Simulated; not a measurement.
Values are calculated unless marked as measured or tabulated.
Lu13+, 58 electrons, occupied as [Kr] 4d10 4f(5/2: 6, 7/2: 5) 5s1 (not the ground configuration). Code: a radial shooting solver on a logarithmic mesh with Libxc functionals. Model: Dirac Kohn-Sham, BLYP, spin-unpolarised, spherical densities, finite nucleus; Fermi nuclear charge, rms radius 5.37 fm.

Normalised radial functions P(r) = r R(r) (large component), r in bohr:

```
   r/bohr * 4f7/2 (the largest magnitude, 1.31, reaches the edge; | marks zero)
 0.001802 *
 0.002688 *
 0.004009 *
 0.005981 *
 0.008923 *
  0.01331 *
  0.01986 *
  0.02963 *
   0.0442 |*
  0.06593 | *
  0.09836 |     *
   0.1467 |              *
   0.2189 |                              *
   0.3266 |                                                *
   0.4872 |                                                      *
   0.7268 |                                          *
    1.084 |                     *
    1.617 |     *
    2.413 |*
```

4f7/2: eigenvalue -259.52 eV, 0 radial nodes, <r> = 0.597 bohr, 90 % of the charge inside 0.955 bohr.

Time and hardware: the calculation behind this took 0.17 s of wall time on one thread (processor not recorded).
